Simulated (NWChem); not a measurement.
Molecule: C₂H₅AlFN; SMILES of its parts CC#N.[F][AlH2]

```xyz
10

Al    -0.5802     1.5244     0.0002
H     -1.3504     1.6594    -1.3906
H     -1.3495     1.6588     1.3915
F      1.0216     2.0537     0.0000
C      0.2649    -3.0412     0.0005
C     -0.0051    -1.6212    -0.0005
N     -0.2164    -0.4897    -0.0007
H      0.4249    -3.3882     1.0315
H      1.1664    -3.2457    -0.5946
H     -0.5871    -3.5817    -0.4362
```
Atoms are numbered in this order, from 1.

Results from NWChem. Medium grid unless said otherwise, to which SCAN and Minnesota functionals are sensitive. Coordinates come from a PBE0/def2-SVP optimisation. Total energies of different functionals are on different scales.

| level | energy (Ha) | highest occupied level (eV) | orbital gap (eV) | dipole (D) |
|---|---|---|---|---|
| B3LYP/def2-SVP | -476.0842 | -6.94 | 5.71 | 8.78 |
| PBE/def2-SVP | -475.6465 | -5.83 | 3.79 | 8.60 |
| SCAN/def2-SVP | -475.9835 | -6.16 | 4.32 | 8.91 |
| OLYP/def2-SVP | -475.9759 | -5.71 | 3.84 | 8.58 |
| BP86/def2-SVP | -476.0704 | -5.95 | 3.81 | 8.62 |
| CAM-B3LYP/def2-SVP | -475.9681 | -8.53 | 8.75 | 8.88 |
| N12/def2-SVP | -475.9599 | -5.69 | 3.80 | 8.63 |
| LC-BLYP (range parameter 0.33 per bohr)/def2-SVP | -475.3563 | -9.39 | 10.56 | 8.85 |
| LDA (Slater exchange, VWN5)/def2-SVP | -473.1748 | -5.87 | 3.63 | 8.66 |
| M05-2X/def2-SVP | -476.0169 | -8.41 | 8.53 | 9.02 |
| LDA (Slater exchange, PW92)/def2-SVP | -473.1613 | -5.87 | 3.63 | 8.66 |
